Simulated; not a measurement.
Consider the substitution at a C–C bond: `BCC(Cl)Cl` + `[NH2][GeH3]` → `BC[NH][GeH3]` + `ClCCl`.

Computed with an electronic-structure code on PBE0-D4/def2-TZVP structures; ΔE is electronic, products minus reactants. CCSD(T)/CBS adds triple-zeta CCSD(T) − MP2 to the extrapolated MP2 energy (def2 sets, frozen cores). This one scheme is used for every species. DFT in def2-TZVPP. For Ge outer-core shells are correlated without core-valence functions, which leaves a few kJ/mol of doubt a bond. Scalar relativity is left out up to krypton. Each species was taken in one conformer, which may not be the lowest.

`BCC(Cl)Cl`:

Z-matrix (Å, degrees):
```
C
C 1 1.506
B 1 1.557 2 115.5
H 1 1.094 2 110.2 3 128.7
H 1 1.104 2 108.7 3 -117.2
Cl 2 1.779 1 112.1 3 172.2
Cl 2 1.780 1 110.0 3 -65.0
H 2 1.087 1 112.4 3 52.8
H 3 1.195 1 119.2 2 168.2
H 3 1.196 1 121.3 2 -15.8
```

`[NH2][GeH3]`:

Z-matrix (Å, degrees):
```
Ge
N 1 1.843
H 1 1.536 2 106.9
H 1 1.548 2 114.5 3 -120.5
H 1 1.536 2 106.8 3 119.0
H 2 1.011 1 113.7 3 59.1
H 2 1.011 1 113.6 3 -176.9
```

`BC[NH][GeH3]`:

Z-matrix (Å, degrees):
```
C
N 1 1.401
B 1 1.501 2 126.0
H 1 1.216 2 114.5 3 -79.5
H 1 1.091 2 113.1 3 164.4
Ge 2 1.841 1 122.2 3 150.5
H 2 1.009 1 113.5 3 1.8
H 3 1.195 1 118.5 2 173.2
H 3 1.199 1 119.3 2 -14.2
H 6 1.534 2 106.9 1 173.2
H 6 1.536 2 106.6 1 53.3
H 6 1.545 2 112.0 1 -66.0
```

`ClCCl`:

```xyz
5

Cl    0.226   -1.631   -0.363
C     0.111    0.078    0.051
Cl   -1.497    0.743   -0.226
H     0.345    0.186    1.106
H     0.815    0.624   -0.569
```

| species | BHLYP-D4 energy (Eh) |
| --- | --- |
| `BCC(Cl)Cl` | -1024.45847 |
| `[NH2][GeH3]` | -2134.73389 |
| `BC[NH][GeH3]` | -2199.44408 |
| `ClCCl` | -959.72271 |

Question: Work out ΔE.

Answer: ΔE = (-2199.44408) + (-959.72271) − (-1024.45847) − (-2134.73389) = 0.02557 Eh = +67.1 kJ/mol. CCSD(T)/CBS gives +67.6 kJ/mol.

Question: What do rigid-rotor, harmonic-oscillator terms from PBE0-D4/def2-TZVP frequencies (298.15 K, 1 bar) make of the CCSD(T)/CBS value? (Estimate.)

Answer: The calculation gave: ΔZPE = -1.3 kJ/mol, ΔH = +65.5 kJ/mol, ΔS = -3 J/(mol·K), ΔG = +66.4 kJ/mol.

Largest T1 diagnostic among the species: 0.012.

From PBE to PBE0 (25 % exact exchange), in def2-TZVPP and without D4, ΔE moves by +8.6 kJ/mol. In def2-TZVPP, CCSD(T) changes the Hartree–Fock value by −10.5 kJ/mol (the triples alone add −1.9 kJ/mol) and MP2 changes it by −6.3 kJ/mol. The D4 term adds +3.3 kJ/mol with B3LYP and +1.7 kJ/mol with PBE0; it sums over pairs of atoms, weighted by their polarisabilities, and B3LYP, whose exchange is more repulsive, gets the larger term.

B3LYP here is the variant with VWN-RPA as its local correlation; programs differ in this.

Wall times of runs on species here (5 to 12 atoms): PBE0-D4/def2-TZVPP single point (4 runs), 1.4 to 3.3 s each; BHLYP-D4/def2-TZVPP single point (4 runs), 1.4 to 3.3 s each; PBE0-D4/def2-TZVP relaxation (4 runs), 8.5 to 48 s each; CCSD(T)/def2-TZVPP single point (4 runs), 3.8 s to 3.1 min each; PBE0-D4/def2-TZVP vibrational analysis (4 runs), 12 s to 2.5 min each. They ran on 2 to 4 threads of various Arm Neoverse processors (where recorded). Some hosts were shared with other jobs. The program was a development build.
